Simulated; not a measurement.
C$_{2}$H$_{5}$O$_{2}$, charge +1, singlet, geometry from GFN2-xTB. Base run: CCSD(T)/6-31G.

The input:
Input:
```yaml
crystal:
  periodic: [false, false, false]
  atoms:
    - {symbol: C, position_ang: [-1.39570971, 0.14320355, 0.06747928]}
    - {symbol: C, position_ang: [0.05945850, -0.01483349, -0.01819422]}
    - {symbol: O, position_ang: [0.54848620, -0.53355710, -1.06388824]}
    - {symbol: O, position_ang: [0.86748398, 0.34875759, 0.91255762]}
    - {symbol: H, position_ang: [-1.65979534, 1.20213003, 0.13754680]}
    - {symbol: H, position_ang: [-1.87942432, -0.28228953, -0.80945305]}
    - {symbol: H, position_ang: [-1.78832724, -0.33509193, 0.96785289]}
    - {symbol: H, position_ang: [1.52455054, -0.62526117, -1.09983415]}
    - {symbol: H, position_ang: [0.49274207, 0.74868836, 1.71882199]}
basis:
  gaussian:
    orbitals: 6-31G
total_charge: 1
magnetization: {spin_polarized: false}
correlation: {method: ccsd_t}
```

The base run was repeated with changes; each row names its change, and settings that it needs were set with it.

| change | ΔE vs base (kcal/mol) | MP2 correlation (Eh) | CC correlation without the perturbative part (Eh) | basis functions |
|---|---|---|---|---|
| base | 0.000 | -0.41329 | -0.43622 | 46 |
| diis_vectors = 4 | 0.000 | -0.41329 | -0.43622 | 46 |
| fitting = cc-pVTZ-JKFIT (mean field), cc-pVTZ-RIFIT (correlation) | 0.018 | -0.41329 | -0.43622 | 46 |
| method = rpa | (withheld) | - | - | 46 |
| lower_state_search = off | 0.000 | -0.41329 | -0.43622 | 46 |
| method = bccd_t | -0.074 | -0.41329 | -0.43475 | 46 |
| electrons = outside_noble_gas | 0.000 | -0.41329 | -0.43622 | 46 |
| diis_vectors = 2 | 0.000 | -0.41329 | -0.43622 | 46 |
| accuracy = high | -0.016 | -0.41330 | -0.43623 | 46 |
| electrons = all | (withheld) | (withheld) | (withheld) | 46 |

Q: Fill in the missing entries.

A: 
- method = rpa, ΔE vs base (kcal/mol): 4.42
- electrons = all, ΔE vs base (kcal/mol): -2.80
- electrons = all, MP2 correlation (Eh): -0.41812
- electrons = all, CC correlation without the perturbative part (Eh): -0.44062
